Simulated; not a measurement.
Results of a calculation; reference values are marked as such.
Bk3+, 94 electrons, occupied as [Rn] 5f8. Level of theory: non-relativistic Kohn-Sham, SOGGA, spin-polarised, spherical densities, point nucleus; open shells are filled with parallel spins first (spin-orbit coupling, left out, can overturn this in heavy ions); relativity is left out, which matters for an element this heavy (a radial shooting solver on a logarithmic mesh with Libxc functionals).

Unscreened Slater integrals over Kohn-Sham orbitals (hartree). They are taken over the spin-up orbitals. Empty in this configuration: 6d.

F0(5f,5f): 0.85064
F2(5f,5f): 0.42747
F4(5f,5f): 0.28076
F6(5f,5f): 0.20675
F0(5f,6p): 0.61582
F2(5f,6p): 0.25160
G2(5f,6p): 0.13682
G4(5f,6p): 0.10552
F0(5f,6s): 0.66514
G3(5f,6s): 0.15014
F0(5f,6d): 0.48724
F2(5f,6d): 0.15562
F4(5f,6d): 0.080761
G1(5f,6d): 0.071288
G3(5f,6d): 0.058379
G5(5f,6d): 0.045427
F0(6p,6p): 0.52889
F2(6p,6p): 0.29121
F0(6p,6s): 0.55477
G1(6p,6s): 0.38349
F0(6p,6d): 0.44568
F2(6p,6d): 0.22654
G1(6p,6d): 0.26590
G3(6p,6d): 0.16722
F0(6s,6s): 0.58620
F0(6s,6d): 0.45898
G2(6s,6d): 0.18096
F0(6d,6d): 0.39606
F2(6d,6d): 0.21408
F4(6d,6d): 0.14411

Derived for the open shells (J is the average intra-shell exchange parameter used in DFT+U). 5f: F4/F2 = 0.657, F6/F2 = 0.484, J = (286 F2 + 195 F4 + 250 F6)/6435 = 0.03554 hartree.

Cost: the calculation behind this took 0.37 s on one thread of Arm Neoverse N1. The host was shared with other jobs.
